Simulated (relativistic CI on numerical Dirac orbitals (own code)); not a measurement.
Energy levels of Po⁷⁷⁺

These numbers are calculated, not measured: Dirac-Coulomb-Breit CI, KLI orbitals optimised for each configuration, a model potential for QED, unscaled Slater integrals (own radial code, finite nucleus).

CI space (outside the closed core 1s2): 2s2 2p3, 2s 2p4, 2p5, 2s2 2p2 3s, 2p4 3s, 2s2 2p2 3p, 2p4 3p, 2p4 3d, 2s2 2p2 3d, 2s 2p3 3s, 2s 2p3 3p, 2s 2p3 3d, 2s2 2p2 4s, 2s2 2p2 4p, 2s2 2p2 4d, 2s2 2p2 4f, 2s2 2p 3s2, 2s2 2p 3s 3p, 2s2 2p 3s 3d, 2s2 2p2 5s, 2s 2p3 4s, 2s2 2p 3p2, 2s2 2p2 5p, 2s2 2p2 5d, 2s2 2p2 5f, 2s 2p3 4p, 2s2 2p2 5g, 2s 2p3 4d, 2s2 2p 3p 3d, 2s 2p3 4f, 2s 2p2 3s2, 2s2 2p 3d2, 2s 2p2 3s 3p, 2s 2p2 3s 3d, 2s 2p2 3p2, 2s 2p2 3p 3d. Levels of other configurations are missing.

| No. | Configuration | Term | J | E (eV) | % | Next component (%) |
| --- | --- | --- | --- | --- | --- | --- |
| 41 | 2p2(3P) 3p | 4S° | 3/2 | 14804.9 | 34 | 27 2P° |
| 42 | 2p2(1D) 3p | 2D° | 5/2 | 14813.9 | 67 | 15 2F° |
| 43 | 2p2(1D) 3p | 2P° | 1/2 | 14842.5 | 87 | 8 4D° |
| 44 | 2p2(3P) 3d | 4F | 3/2 | 14883.4 | 43 | 26 2P |
| 45 | 2p2(3P) 3d | 4F | 5/2 | 14883.9 | 52 | 39 2F |
| 46 | 2p2(3P) 3d | 4D | 1/2 | 14891.8 | 78 | 16 2P |
| 47 | 2p2(1D) 3d | 2G | 7/2 | 14900.9 | 56 | 25 2F |
| 48 | 2p2(3P) 3d | 2D | 5/2 | 14918.4 | 38 | 32 2F |
| 49 | 2p2(1D) 3d | 2D | 3/2 | 14924.3 | 47 | 24 2P |
| 50 | 2p2(1D) 3d | 2P | 1/2 | 14936.3 | 40 | 31 4P |
| 51 | 2p2(3P) 3d | 4D | 7/2 | 15059.7 | 46 | 37 4F |
| 52 | 2p2(1D) 3d | 2G | 9/2 | 15080.3 | 65 | 34 4F |
| 53 | 2p2(3P) 3d | 2P | 3/2 | 15081.7 | 42 | 24 4P |
| 54 | 2p2(3P) 3d | 2F | 5/2 | 15084.5 | 44 | 19 4P |
| 55 | 2p2(1D) 3d | 2D | 5/2 | 15101.3 | 56 | 29 4P |
| 56 | 2p2(1D) 3d | 2F | 7/2 | 15110.2 | 70 | 14 4F |
| 57 | 2p2(3P) 3d | 2D | 3/2 | 15120.2 | 57 | 28 2P |
| 58 | 2p2(3P) 3d | 2P | 1/2 | 15125.6 | 55 | 38 2S |
| 59 | 2s 2p3(2P°)<3P°> 3p | 4D | 7/2 | 15147.6 | 49 | 24 6P |
| 60 | 2s 2p3(2P°)<3P°> 3p | 2P | 3/2 | 15159.3 | 31 | 29 4P |
| 61 | 2s 2p3(2P°)<3P°> 3p | 4P | 5/2 | 15181.1 | 38 | 29 2D |
| 62 | 2s 2p3(2P°)<3P°> 3p | 2P | 1/2 | 15186.1 | 41 | 26 4P |
| 63 | 2s 2p3(2P°)<1P°> 3p | 2D | 5/2 | 15261.7 | 34 | 28 4P |
| 64 | 2s 2p3(2P°)<3P°> 3d | 4D° | 5/2 | 15263.3 | 30 | 19 4F° |
| 65 | 2s 2p3(2P°)<3P°> 3d | 4D° | 3/2 | 15270.2 | 30 | 21 6D° |
| 66 | 2s 2p3(2P°)<3P°> 3d | 2F° | 7/2 | 15273.1 | 27 | 22 4F° |
| 67 | 2s 2p3(2P°)<3P°> 3d | 4P° | 1/2 | 15276.9 | 47 | 24 6D° |
| 68 | 2s 2p3(2P°)<1P°> 3p | 2P | 3/2 | 15283.6 | 38 | 23 2D |
| 69 | 2s 2p3(2D°)<3D°> 3p | 4P | 1/2 | 15289.4 | 38 | 30 2P |
| 70 | 2s 2p3(2P°)<1P°> 3d | 2D° | 3/2 | 15370.9 | 39 | 23 4F° |

Energies count from the lowest computed level; ° marks odd parity. Percentages are summed over parent terms; the parents shown are those of the largest component, closed shells are left out there, and <> holds an intermediate term.

The mean weight of the leading LS term, summed over parents, in these 30 levels is 47 %, and that of the leading jj configuration (from the same eigenvectors) 99 %, so the LS labels are nominal.

At this charge energies of transitions that change n are usually good to better than 1 %, and those within a shell (Δn = 0) to a few per cent.

LS names give the leading component of a level, which can be under half, so a name can repeat, a term be missing and a line seem to break the LS rules.

Timing: the run behind this took 3.8 s of wall time on one thread (processor not recorded).
